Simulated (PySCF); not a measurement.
Identify the unknown among the candidates.

All candidates are C2H5F3OSi.

- NMR, other nuclei: isotropic shieldings of nuclei other than C and H, by class: 291 (1 O), 342 (3 F), 454 (1 Si) ppm [GIAO PBE0/pcSseg-1]
- Triplet: lowest triplet excitation (Tamm–Dancoff): 8.10 eV [TDA CAM-B3LYP/def2-SVPD]
- 13C NMR: chemical shifts (computed TMS as zero) by class: 64.5 (1 C), 19.7 (1 C) ppm [GIAO PBE0/pcSseg-1]
- Polarisability: 49.8 au [CAM-B3LYP/def2-SVPD]
- Dipole: 3.28 D [CAM-B3LYP/def2-SVPD]
- 1H NMR: chemical shifts (computed TMS as zero) by class: 4.31 (2 H), 1.39 (3 H) ppm [GIAO PBE0/pcSseg-1]
- UV, strongest line: among the 8 lowest singlet transitions: S7 at 10.27 eV (121 nm, f = 0.106) [TDDFT CAM-B3LYP/def2-SVPD]
- Rotational structure: rotational constants A, B, C: 3.711, 1.249, 1.215 GHz [GFN2-xTB]

Gas-phase values; electronic properties from PySCF, density fitting. Levels stand in brackets. The structure is a single GFN2-xTB conformer in the gas phase; no vibrational or solvent corrections. Each NMR value is the plain mean over a class of atoms that symmetry, rotation or inversion makes alike.

Problem. Which candidate is it?
A. `FC(F)(F)OC[SiH3]`
B. `CCO[Si](F)(F)F`
C. `OCC(F)(F)[SiH2]F`
D. `O[SiH2]CC(F)(F)F`
E. `C[Si@H](O)C(F)(F)F`

Solution. B. It is `CCO[Si](F)(F)F`. Numbering: `[CH3:1][CH2:2][O:3][Si:4]([F:5])([F:6])[F:7]`. Its formula, C2H5F3OSi, gives 0 degrees of unsaturation, so no ring and no π bond. 2 carbons fall into 2 classes; from least to most shielded: sp3 carbon bound to oxygen [C2] (64.5 ppm), methyl carbon [C1] (19.7 ppm). Hydrogen classes from least to most shielded: 2 H on an sp3 carbon bound to oxygen, C2 (4.31 ppm), 3 H on a methyl carbon, C1 (1.39 ppm, a mean of values up to 0.6 ppm apart in this geometry). The other shieldings belong to: 291 ppm, silyl ether oxygen [O3]; 342 ppm, silicon-bound fluorine [F5/F6/F7]; 454 ppm, fluorine-bound silicon [Si4]. The optimised geometry has point group Cs and is an asymmetric top.

The others, at the same levels:
- `OCC(F)(F)[SiH2]F` fails: its computed 13C shifts are 136.5 (1 C), 72.8 (1 C) ppm, 1H shifts are 5.14 (2 H), 4.46 (2 H), 1.16 (1 H) ppm and lowest triplet excitation (Tamm–Dancoff) is 6.81 eV (against 8.10 eV).
- `C[Si@H](O)C(F)(F)F` fails: its computed 13C shifts are 138.4 (1 C), -1.9 (1 C) ppm, 1H shifts are 4.82 (1 H), 1.93 (1 H), 0.43 (3 H) ppm and lowest triplet excitation (Tamm–Dancoff) is 7.30 eV (against 8.10 eV).
- `FC(F)(F)OC[SiH3]` fails: its computed 13C shifts are 131.6 (1 C), 56.9 (1 C) ppm, 1H shifts are 4.08 (3 H), 4.07 (2 H) ppm and rotational constant A is 4.805 GHz (against 3.711 GHz).
- `O[SiH2]CC(F)(F)F` fails: its computed 13C shifts are 138.2 (1 C), 26.7 (1 C) ppm, 1H shifts are 5.09 (2 H), 1.86 (1 H), 1.58 (2 H) ppm and rotational constant A is 4.004 GHz (against 3.711 GHz).

Each candidate is one conformer, not necessarily the lowest. The conformers computed, where there is a choice (atom-mapped SMILES and torsion angles):
- `[CH3:1][CH2:2][O:3][Si:4]([F:5])([F:6])[F:7]`: C1–C2–O3–Si4 180°, C2–O3–Si4–F5 180°
- `[OH:1][CH2:2][C:3]([F:4])([F:5])[SiH2:6][F:7]`: O1–C2–C3–F4 95°, C2–C3–Si6–F7 -51°, H–O1–C2–C3 164°
- `[CH3:1][Si@H:2]([OH:3])[C:4]([F:5])([F:6])[F:7]`: C1–Si2–C4–F5 -53°, H–O3–Si2–C1 -67°
- `[F:1][C:2]([F:3])([F:4])[O:5][CH2:6][SiH3:7]`: F1–C2–O5–C6 -60°, C2–O5–C6–Si7 180°
- `[OH:1][SiH2:2][CH2:3][C:4]([F:5])([F:6])[F:7]`: O1–Si2–C3–C4 64°, Si2–C3–C4–F5 -58°, H–O1–Si2–C3 -49°

Wall-clock times with 12 atoms in the input: PBE0/pcSseg-1 NMR shielding (5 runs), 21 to 39 s each; TDDFT PBE0/def2-SVPD, 57 s; TDDFT B3LYP/def2-SVPD, 64 s; TDDFT CAM-B3LYP/def2-SVPD (3 runs), 71 to 80 s each. They ran on one thread of Arm Neoverse N1 or Arm Neoverse V1. This isn't a like-for-like benchmark. The hosts were shared with other jobs, which can slow a run.
